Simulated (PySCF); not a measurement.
Finite-field polarisability of Xe⁺ (xenon, charge +1)

[Kr] 4d10 5s2 5p5, 2P determinant. Calculation: PySCF 2.14, in aug-cc-pVTZ-PP with one added diffuse shell each of d, f type with ECP28MDF (6s5p5d3f, 67 functions); a scalar-relativistic core potential. Frozen: 4s2 4p6 4d10. Energy changes in a uniform field (μhartree):

```
axis  F (au)        HF       MP2      CCSD   CCSD(T)
   x  0.0034  -100.410  -101.319  -101.155  -101.302
   x  0.0068  -401.696  -405.339  -404.684  -405.270
   y  0.0033   -98.437   -99.758   -99.590   -99.840
   y  0.0066  -393.835  -399.124  -398.454  -399.456
```

By symmetry the remaining axis equals y.

**Question.** Derive α along x at CCSD(T) from the two fields.

**Answer.** With ΔE = −αF²/2 − γF⁴/24, α = −(16 ΔE(F) − ΔE(2F))/(6F²) = 17.53 bohr³.

**Question.** And the mean polarisability at each level?

**Answer.** The components xx, yy, zz at CCSD(T) are 17.53, 18.33, 18.33, the third axis being equal by symmetry to one of the two computed. Means: HF 17.84, MP2 18.06, CCSD 18.03, CCSD(T) 18.06 bohr³.
